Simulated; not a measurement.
Mulliken charges of CH4ClInOS, SMILES `C[O][In]([SH])[Cl]` from r2SCAN/def2-TZVPP (PBE0-D4/def2-TZVP geometry).

```
atom   x (Å)   y (Å)   z (Å)  charge (e)
  C1   1.046   1.115   0.752       0.036
  O2   0.388  -0.128   0.677      -0.497
 In3  -0.833  -0.601  -0.788       0.878
  S4  -1.870  -2.709  -0.884      -0.327
 Cl5  -1.174   1.059  -2.369      -0.373
  H6   0.860   1.564   1.734       0.050
  H7   2.127   0.974   0.641       0.050
  H8   0.721   1.833  -0.012       0.054
  H9  -1.263  -3.107   0.249       0.129
```

**Question.** By hand: the dipole of these point charges (1 e Å = 4.8032 D).

**Answer.** Σ q r = (0.188, -0.108, 0.322) e Å, of length 0.388 e Å = 1.86 D.

**Question.** How does the dipole of the full density compare? (Estimate.)

**Answer.** The program gave: (0.118, -0.127, 0.240) e Å, 1.42 D; the point charges give 1.31 times that, at 10° from its direction.

Point charges leave out the atoms' own dipoles, such as those of lone pairs, and Mulliken's split depends on the basis, so the two needn't agree.

Wall-clock times of runs on this molecule (9 atoms): PBE0-D4/def2-TZVPP single point, 3.9 s; PBE0-D4/def2-TZVP relaxation, 1.9 min; PBE0-D4/def2-TZVP vibrational analysis, 2.9 min. They ran on 4 threads of Arm Neoverse V2. The hosts were shared with other jobs. The program was a development build.
